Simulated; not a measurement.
# One reagent, a row of partners

Insertion of a multiple bond into an element–hydrogen or element–carbon bond (the π bond opens): C₃H₉B ([CH3][B]([CH3])[CH3]) meets different reagents, and the same bond of it breaks. Each row is one chosen step, not always the lowest open to these reactants.

Gas-phase electronic energies, without zero-point energy, by CCSD(T) at an estimated basis limit (MP2 extrapolated from triple and quadruple zeta, plus CCSD(T) − MP2 in triple zeta); the program, def2-TZVPP and QZVPP, frozen cores, on PBE0-D4/def2-TZVP structures. Extrapolation: Hartree–Fock as exp(−7.88 √X), correlation as X^−2.97. All energies, in kcal/mol, count from the separated reactants, without counterpoise correction; the start and end structures are the complexes reached by relaxing down from the saddle, and deeper ones may exist. Brackets give SMILES, or, where every atom is bracketed, only which atoms are joined. Steps whose reference was doubtful or whose search ended elsewhere are left out.

| reactants | products | broken | formed | start structure | saddle | end structure | saddle by PBE-D4/TZ |
| --- | --- | --- | --- | --- | --- | --- | --- |
| C₃H₉B ([CH3][B]([CH3])[CH3]) + C₂H₃N (CC#N) | C₅H₁₂BN ([CH3][B]([CH3])[N][C]([CH3])[CH3]) | B–C | B–N, C–C | -3.21 | 27.39 | -28.12 | 19.87 |
| C₃H₉B ([CH3][B]([CH3])[CH3]) + C₂H₄ (C=C) | C₅H₁₃B ([CH3][CH2][CH2][B]([CH3])[CH3]) | B–C | B–C, C–C | -2.33 | ? | -23.73 | 16.64 |
| C₃H₉B ([CH3][B]([CH3])[CH3]) + C₃H₆ (C=CC) | C₆H₁₅B ([CH3][B]([CH3])[CH2][CH]([CH3])[CH3]) | B–C | B–C, C–C | -3.18 | 23.24 | -22.91 | 17.43 |

(1) What is the height of the saddle for C₃H₉B ([CH3][B]([CH3])[CH3]) + C₂H₄ (C=C)? (An estimate is asked for; the value comes from the calculation.)

(2) How do the PBE-D4 saddles lie against the coupled-cluster estimate?

The T1 diagnostic stays at or below 0.013.

For scale, one of the runs: CCSD(T)/def2-TZVPP, 427 basis functions, launched by `dft run in.yaml --threads 4 --pin off --events-out ev --progress --plain --max-ram 66560MiB --backend cuda --devices 0, --max-vram 37GiB`. The run took 37 s on 4 CPU threads of an AMD EPYC 7R13 and a share of one NVIDIA H100 (shared host), with 0.89 GiB of host memory at its peak.

Results:

(1) The calculation gives: 23.95 kcal/mol relative to the separated reactants, between the members at 23.24 and 27.39; above its start structure the barrier is 23.95 − (-2.33) ≈ 26.29 kcal/mol.

(2) All lower, by 5.81 to 7.53 kcal/mol.
